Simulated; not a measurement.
The numbers below are computed, except where a source is named.
Species: Ga4+. Configuration: [Ar] 3d9.

Code: a radial shooting solver on a logarithmic mesh with Libxc functionals. Model: Dirac Kohn-Sham, PBE, spin-unpolarised, spherical densities, finite nucleus; open shells fill j = l - 1/2 first; Fermi nuclear charge, rms radius 3.9973 fm.

Energy parts (hartree):
part                       energy
total                 -1939.53341
kinetic                1978.20082
electron-nucleus      -4622.29058
Hartree                 778.49405
exchange-correlation    -73.93770

Orbitals (lengths in bohr, moments of r in powers of bohr; <r^-3> diverges for s and p1/2; r(max) is where P^2 peaks; r(90%) holds 90 % of the orbital's charge):
orbital  occ.  eigenvalue (hartree)   r(max)  <r^-3>  r(90%)      <r>  small-component weight
1s1/2       2             -378.0237  0.03178       -  0.0868  0.04860                1.25e-02
2s1/2       2             -48.56017   0.1825       -   0.337   0.2176                2.41e-03
2p1/2       2             -43.23761   0.1445       -   0.308   0.1883                2.40e-03
2p3/2       4             -42.22127   0.1474   860.6   0.313   0.1918                2.36e-03
3s1/2       2              -7.57013   0.5633       -   0.967   0.6469                5.52e-04
3p1/2       2              -5.84253   0.5594       -    1.02   0.6635                5.05e-04
3p3/2       4              -5.70637   0.5676   116.2    1.03   0.6736                4.93e-04
3d3/2       4              -2.79272   0.5240   13.04    1.24   0.7416                3.76e-04
3d5/2       5              -2.77403   0.5267   12.71    1.25   0.7458                3.73e-04
4s1/2       0              -1.87140    1.621       -    2.62    1.807                9.81e-05
4p1/2       0              -1.48408    1.810       -    2.96    2.027                8.05e-05
4p3/2       0              -1.46847    1.830   13.46    2.98    2.047                7.95e-05

The highest occupied level is 3d5/2 at -75.485 eV. For comparison, the ionisation energy in NIST's Atomic Spectra Database is 86.0 eV (semi-empirical). In exact Kohn-Sham theory the highest level is minus the ionisation energy, but local and semilocal functionals leave it too shallow, through self-interaction and a potential that decays too fast; potentials with the right tail come closer.

Beside tabulated values, note that spin-unpolarised runs miss the spin-polarisation part of the exchange energy of open shells.

Timing: the run behind this needed 0.08 s of wall time on one thread (processor not recorded).
